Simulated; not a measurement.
## Ligand exchange: Sn(CH3)3Cl + C3H8BCl → Sn(CH3)2Cl2 + C4H11B

Gas-phase species: Sn(CH3)3Cl (trimethyltin chloride), singlet; C3H8BCl `CC(C)BCl`, singlet; Sn(CH3)2Cl2 (dimethyltin dichloride), singlet; C4H11B `CBC(C)C`, singlet. The partners trade CH3 for Cl: Sn–CH3 and B–Cl bonds give way to Sn–Cl and B–CH3.

Shapes, held fixed at every level: PBE0-D4/def2-TZVP. Flexible molecules stand in one conformer, not always the lowest. Programs: an electronic-structure code. The zero-point and thermal change to 298 K, harmonic and unscaled (PBE0-D4/def2-TZVP), is +0.2 kJ/mol.

| level | kind | ΔH(298 K) (kJ/mol) | less CCSD(T)/def2-TZVPP |
| --- | --- | --- | --- |
| HF/def2-SVP | Hartree–Fock | -27.8 | -19.9 |
| HF/def2-TZVPP | Hartree–Fock | -30.3 | -22.4 |
| PBE-D4/def2-TZVPP | GGA | -16.1 | -8.2 |
| r2SCAN0-D4/def2-TZVPP | global hybrid | -20.3 | -12.4 |
| B2PLYP/def2-TZVPP | double hybrid | -16.4 | -8.5 |
| MP2/def2-TZVPP | perturbation theory | -5.7 | +2.2 |
| CCSD/def2-TZVPP | coupled cluster or CI | -10.8 | -2.9 |
| CCSD(T)/def2-TZVPP | coupled cluster or CI | -7.9 | 0.0 |

The highest level, CCSD(T)/def2-TZVPP, gives ΔH(298 K) = -7.9 kJ/mol; the levels span -30.3 to -5.7. The column of differences is taken from that level and isn't an error. No measured value is set beside it here. For atoms past krypton def2 sets carry core potentials with scalar relativity. Outer-core shells of Sn are correlated, in sets that cover them unevenly.

Cost: 24 timed runs behind this (inputs of 11 to 16 atoms) took 3 s to 4.8 min of wall time each (median 12 s), on 2 to 4 threads of AMD EPYC 7R13 or Arm Neoverse V1 (where recorded), plus one NVIDIA H100 GPU for 14 of the runs. Some hosts and some GPUs were shared, so the times are rough. The program was a development build.
